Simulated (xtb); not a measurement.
xtb input (GFN1-xTB):

```bash
xtb mol.xyz --gfn 1 --opt tight --chrg 0 --uhf 2
```
mol.xyz:
```
3

Nb     0.03307259     0.22842254    -0.15750494
O      1.32498639    -0.84746528    -0.39242662
F     -1.32842968    -0.28728909     1.06634619
```

Output:

```
           -------------------------------------------------
          |                Calculation Setup                |
           -------------------------------------------------

           -------------------------------------------------
          |                 G F N 1 - x T B                 |
           -------------------------------------------------

        Reference                      10.1021/acs.jctc.7b00118
      * Hamiltonian:
        H0-scaling (s, p, d)           1.850000    2.250000    2.000000
        zeta-weighting                 0.000000
      * Dispersion:
        s8                             2.400000
        a1                             0.630000
        a2                             5.000000
        s9                             0.000000
      * Repulsion:
        kExp                           1.500000
        rExp                           1.000000
      * Coulomb:
        alpha                          2.000000
        third order                    atomic
        anisotropic                    false
      * Halogen bond correction:
        rad-scale                      1.300000
        damping                        0.440000

          ...................................................
          :                      SETUP                      :
          :.................................................:
          :  # basis functions                  18          :
          :  # atomic orbitals                  17          :
          :  # shells                            7          :
          :  # electrons                        18          :
          :  # halogen bonds                     0          :
          :  max. iterations                   250          :
          :  Hamiltonian                  GFN1-xTB          :
          :  restarted?                      false          :
          :  GBSA solvation                  false          :
          :  PC potential                    false          :
          :  electronic temp.          300.0000000     K    :
          :  accuracy                    1.0000000          :
          :  -> integral cutoff          0.2500000E+02      :
          :  -> integral neglect         0.1000000E-07      :
          :  -> SCF convergence          0.1000000E-05 Eh   :
          :  -> wf. convergence          0.2000000E-04 e    :
          :  Broyden damping             0.4000000          :
          :  net charge                          0          :
          :  unpaired electrons                  2          :
          ...................................................

 iter      E             dE          RMSdq      gap      omega  full diag
   1    -11.5095926 -0.115096E+02  0.133E+01    0.89       0.0  T
   2    -11.5319860 -0.223934E-01  0.937E+00    0.54       1.0  T
   3    -11.7282291 -0.196243E+00  0.411E+00    0.69       1.0  T
   4    -11.6937859  0.344431E-01  0.335E+00    0.77       1.0  T
   5    -11.7261580 -0.323720E-01  0.882E-01    0.68       1.0  T
   6    -11.7277533 -0.159537E-02  0.506E-01    0.69       1.0  T
   7    -11.7283309 -0.577544E-03  0.223E-01    0.69       1.0  T
[...]
 SCC (total)                   0 d,  0 h,  0 min,  0.001 sec
 SCC setup                      ...        0 min,  0.000 sec (  1.812%)
 Dispersion                     ...        0 min,  0.000 sec (  0.281%)
 classical contributions        ...        0 min,  0.000 sec (  0.120%)
 integral evaluation            ...        0 min,  0.000 sec ( 27.602%)
 iterations                     ...        0 min,  0.000 sec (  7.346%)
 molecular gradient             ...        0 min,  0.000 sec ( 28.047%)
 printout                       ...        0 min,  0.000 sec ( 34.465%)

         :::::::::::::::::::::::::::::::::::::::::::::::::::::
         ::                     SUMMARY                     ::
         :::::::::::::::::::::::::::::::::::::::::::::::::::::
         :: total energy             -11.706813015913 Eh    ::
         :: gradient norm              0.000040054650 Eh/a0 ::
         :: HOMO-LUMO gap              0.524297979741 eV    ::
         ::.................................................::
         :: SCC energy               -11.749588130358 Eh    ::
         :: -> electrostatic           0.112189627035 Eh    ::
         :: repulsion energy           0.043259337102 Eh    ::
         :: dispersion energy         -0.000484222657 Eh    ::
         :: halogen bond corr.         0.000000000000 Eh    ::
         :: add. restraining           0.000000000000 Eh    ::
         :: total charge               0.000000000087 e     ::
         :::::::::::::::::::::::::::::::::::::::::::::::::::::

           -------------------------------------------------
          |                Property Printout                |
           -------------------------------------------------

    * Orbital Energies and Occupations

         #    Occupation            Energy/Eh            Energy/eV
      -------------------------------------------------------------
         1        2.0000           -0.7678391             -20.8940
         2        2.0000           -0.6840053             -18.6127
         3        2.0000           -0.4768772             -12.9765
         4        2.0000           -0.4763409             -12.9619
         5        2.0000           -0.4763409             -12.9619
         6        2.0000           -0.4577468             -12.4559
         7        2.0000           -0.4577468             -12.4559
         8        2.0000           -0.4452257             -12.1152
         9        1.0000           -0.3496164              -9.5135
        10        1.0000           -0.3496164              -9.5135 (HOMO)
        11        0.0001           -0.3303488              -8.9892 (LUMO)
        12                         -0.2865410              -7.7972
        13                         -0.2865410              -7.7972
        14                         -0.0071277              -0.1940
        15                         -0.0071277              -0.1940
        16                          0.1000159               2.7216
        17                          0.3762860              10.2393
      -------------------------------------------------------------
                  HL-Gap            0.0192676 Eh            0.5243 eV
             Fermi-level           -0.3685372 Eh          -10.0284 eV

  Mulliken/CM5 charges         n(s)   n(p)   n(d)
     1Nb    1.12417  1.57630   0.332  0.411  3.133
     2O    -0.64013 -0.93570   1.690  4.950  0.000
     3F    -0.48405 -0.64059   1.789  5.695  0.000

Wiberg/Mayer (AO) data.
largest (>0.10) Wiberg bond orders for each atom

 ---------------------------------------------------------------------------
     #   Z sym  total        # sym  WBO       # sym  WBO       # sym  WBO
 ---------------------------------------------------------------------------
     1  41 Nb   3.094 --     2 O    2.195     3 F    0.900
     2   8 O    2.244 --     1 Nb   2.195
     3   9 F    0.949 --     1 Nb   0.900
 ---------------------------------------------------------------------------

Topologies differ in total number of bonds
Writing topology from bond orders to xtbtopo.mol

 dipole moment from electron density (au)
     X       Y       Z
  -0.9982   0.2039   0.5528  total (Debye):    2.946
Note: The following floating-point exceptions are signalling: IEEE_DENORMAL
normal termination of xtb

           -------------------------------------------------
          |                Geometry Summary                 |
           -------------------------------------------------

      molecular mass/u    :      127.9041811
   center of mass at/Å    :       -0.0050563      -0.2990832       0.1804218
  moments of inertia/u·Å² :        0.1609103E-06   0.1053189E+03   0.1053189E+03
rotational constants/cm⁻¹ :        0.1047641E+09   0.1600628E+00   0.1600628E+00

 * 2 selected distances

     #   Z          #   Z                                           value/Å
     1  41 Nb       2   8 O                                       1.6728524 (min)
     1  41 Nb       3   9 F                                       1.7912584 (max)

 * 2 distinct bonds (by element types)

   Z      Z             #   av. dist./Å        max./Å        min./Å
   8 O   41 Nb          1     1.6728524     1.6728524     1.6728524
   9 F   41 Nb          1     1.7912584     1.7912584     1.7912584

optimized geometry written to: xtbopt.xyz

           -------------------------------------------------
          | TOTAL ENERGY              -11.706813015913 Eh   |
          | GRADIENT NORM               0.000040054650 Eh/α |
          | HOMO-LUMO GAP               0.524297979741 eV   |
           -------------------------------------------------

------------------------------------------------------------------------
------------------------------------------------------------------------
 total:
 SCF:
 ANC optimizer:
```
